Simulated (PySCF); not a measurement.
H3AlO3, triplet, at a GFN2-xTB geometry (such geometries of metal compounds can be far from the true shape) (a higher spin typed on purpose: for a closed-shell molecule this is an excited state); PBE0/6-31G*, IEF-PCM(water) in PySCF.

The PySCF input:
```python
from pyscf import gto, scf, dft, solvent

mol = gto.M(
    atom='''
Al   -0.24251462    0.06294624   -0.17757849
O    -1.17494106   -1.38910402    0.13847901
H    -1.47273170   -2.23646578    0.46559854
O     0.28567180    1.61991960   -0.78963600
H     0.78511225    2.41494186   -0.96909982
O     1.13336693   -0.29417271    0.82989464
H     1.88752817   -0.48992013    1.38212036
''',
    basis='6-31g*',
    spin=2,
    verbose=3,
)

mf = dft.UKS(mol)
mf.xc = 'pbe0'
mf = mf.PCM()
mf.with_solvent.method = 'IEF-PCM'
mf.with_solvent.eps = 78.3553
mf.with_solvent.vdw_scale = 1.1
mf.kernel()
```

The log (banner, timings and long lists left out):

```
WARN: PCM is an experimental feature. It is still in testing.
Features and APIs may be changed in the future.

converged SCF energy = -469.471721505689  <S^2> = 2.0078828  2S+1 = 3.0052506
```
